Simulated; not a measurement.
`C[Si](F)(Cl)C#N` + `O=C=[N][GaH][Cl]` → `C[Si](F)(Cl)N=C=O` + `N#[C][GaH][Cl]` at 700 K and 1 bar (redistribution).

Calculated with an electronic-structure code (gas phase, PBE0-D4/def2-TZVP geometries, no zero-point term in ΔE). CCSD(T)/CBS is the MP2 limit (def2-TZVPP, def2-QZVPP) plus CCSD(T) − MP2 in def2-TZVPP, frozen cores. For Ga outer-core shells are correlated without core-valence functions, which leaves a few kJ/mol of doubt a bond. Scalar relativity is left out up to krypton. One conformer a species, not always the lowest.

| species | CCSD(T)/CBS energy (Eh) | H − E (kJ/mol) | S (J/(mol·K)) |
| --- | --- | --- | --- |
| `C[Si](F)(Cl)C#N` | -981.39630 | 210.9 | 478.8 |
| `O=C=[N][GaH][Cl]` | -2552.32599 | 116.4 | 434.5 |
| `C[Si](F)(Cl)N=C=O` | -1056.62222 | 234.4 | 526.0 |
| `N#[C][GaH][Cl]` | -2477.10934 | 93.3 | 394.5 |

H − E and S are ideal-gas, rigid-rotor, harmonic terms from PBE0-D4/def2-TZVP, for one conformer and one mirror image of each species. 1 Eh = 2625.50 kJ/mol, R = 8.31446 J/(mol·K).

Task: By hand: ΔE, ΔH, ΔS and ΔG.

Result: ΔE = (-1056.62222) + (-2477.10934) − (-981.39630) − (-2552.32599) = -0.00927 Eh = -24.3 kJ/mol. Δ(H − E) = 234.4 + 93.3 − 210.9 − 116.4 = 0.4, so ΔH = -23.9 kJ/mol. ΔS = 526.0 + 394.5 − 478.8 − 434.5 = 7.2 J/(mol·K). ΔG = -23.9 − 700 × (7.2)/1000 = -28.9 kJ/mol.

Task: By hand: the equilibrium constant, and the temperature at which ΔG would vanish if ΔH and ΔS stayed fixed.

Result: log₁₀ K = −ΔG/(RT ln 10) = 2.2. ΔH and −TΔS have one sign here, so there is no such temperature.

The number of gas molecules stays the same, so ΔS is small and ΔH decides. A doubt of 5 kJ/mol in ΔE shifts log₁₀ K by 0.4 here. Other conformers and mirror images would add mixing entropy, several J/(mol·K) or more a flexible species. Modes under 60 cm⁻¹, often nearly free rotors, make the harmonic entropy too high. These are equilibria of isolated gas molecules and say nothing of rates. Largest T1 diagnostic: 0.015 (customary marks: 0.02 for closed shells, 0.045 for open ones).

ΔS is within the doubt of such terms, so its sign, and with it that verdict, could turn.

Wall-clock times of runs on species here (5 to 10 atoms): PBE0-D4/def2-TZVPP single point (4 runs), 3.5 to 6 s each on 2 threads, plus one NVIDIA H100 GPU for one of the runs; MP2/def2-QZVPP single point (3 runs), 7 to 18 s each on 2 threads, plus one NVIDIA H100 GPU for 2 of the runs; CCSD(T)/def2-TZVPP single point (4 runs), 3.1 to 94 s each on 2 threads, plus one NVIDIA H100 GPU for 3 of the runs; PBE0-D4/def2-TZVP vibrational analysis (4 runs), 82 s to 2.5 min each on 2 threads, plus one NVIDIA H100 GPU for 2 of the runs. The processor was AMD EPYC 7R13 (where recorded). Some hosts and some GPUs were shared with other jobs. The program was a development build.
